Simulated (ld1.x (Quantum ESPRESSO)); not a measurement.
**Cutoff test, Fm (Z = 100), TM**

fermium (Fm), norm-conserving Troullier–Martins (Kleinman–Bylander form), made with ld1.x (Quantum ESPRESSO) 7.5 (PBE, scalar-relativistic). Core [Rn], reference 5f12 6d0 7s0 7p0 (charge +2). Waves: 7s (bound, empty): rc 2.20 bohr; 7p (bound, empty): rc 3.70 bohr; 6d (bound, empty): rc 2.90 bohr; 5f (bound): rc 1.25 bohr. Local part: all-electron potential smoothed inside 3.50 bohr (lloc = -1). Core correction: none.

The pseudo-atom Hamiltonian at the reference potential is diagonalised in spherical Bessel functions j_l(qr) that vanish at 20 bohr, with q² up to the cutoff. All-electron valence levels (Ry): 7s -1.1588, 7p -0.7367, 6d -0.9571, 5f -1.4469.

Task: How do the lowest levels (Ry) of each channel move with the cutoff, and are there ghosts?

Result:

| cutoff (Ry) | s #1 | s #2 | p #1 | p #2 | p #3 | d #1 | f #1 | f #2 | Σ f·Δε (mRy) |
| --- | --- | --- | --- | --- | --- | --- | --- | --- | --- |
| 8 | -1.0798 | -0.4312 | -61.1136 | -0.7365 | -0.3324 | -0.9119 | -0.2796 | -0.1566 | 14008.0 |
| 15 | -1.1537 | -0.4537 | -62.6998 | -0.7367 | -0.3326 | -0.9565 | -0.2797 | -0.1567 | 14006.6 |
| 21 | -1.1564 | -0.4545 | -62.7988 | -0.7367 | -0.3326 | -0.9571 | -0.2798 | -0.1568 | 14005.3 |
| 35 | -1.1572 | -0.4548 | -62.8236 | -0.7367 | -0.3326 | -0.9571 | -0.2802 | -0.1572 | 14000.5 |
| 50 | -1.1583 | -0.4551 | -62.8243 | -0.7367 | -0.3326 | -0.9571 | -0.2814 | -0.1583 | 13987.0 |
| 60 | -1.1584 | -0.4551 | -62.8244 | -0.7367 | -0.3326 | -0.9571 | -0.2840 | -0.1612 | 13955.2 |
| 90 | -1.1587 | -0.4552 | -62.8245 | -0.7367 | -0.3326 | -0.9571 | -1.0373 | -0.2745 | 4915.6 |
| 120 | -1.1587 | -0.4552 | -62.8245 | -0.7367 | -0.3326 | -0.9571 | -1.4000 | -0.2760 | 563.0 |
| 180 | -1.1587 | -0.4552 | -62.8245 | -0.7367 | -0.3326 | -0.9571 | -1.4467 | -0.2761 | 2.9 |
| 230 | -1.1587 | -0.4552 | -62.8245 | -0.7367 | -0.3326 | -0.9571 | -1.4468 | -0.2761 | 1.2 |
| 350 | -1.1587 | -0.4552 | -62.8245 | -0.7367 | -0.3326 | -0.9571 | -1.4469 | -0.2761 | 0.0 |
| 400 | -1.1587 | -0.4552 | -62.8245 | -0.7367 | -0.3326 | -0.9571 | -1.4469 | -0.2761 | 0.0 |

Result: ghost state, extra bound levels that the all-electron valence spectrum of the same l lacks: p at -854.8 eV (a true bound ghost makes a file unfit for plane-wave use); 10 mRy is reached at 180 Ry and 1 mRy at 260 Ry.

3 of 7 tests not solved or not reliable.

Timing: the calculation behind this took 2 s of wall time on one thread (processor not recorded).
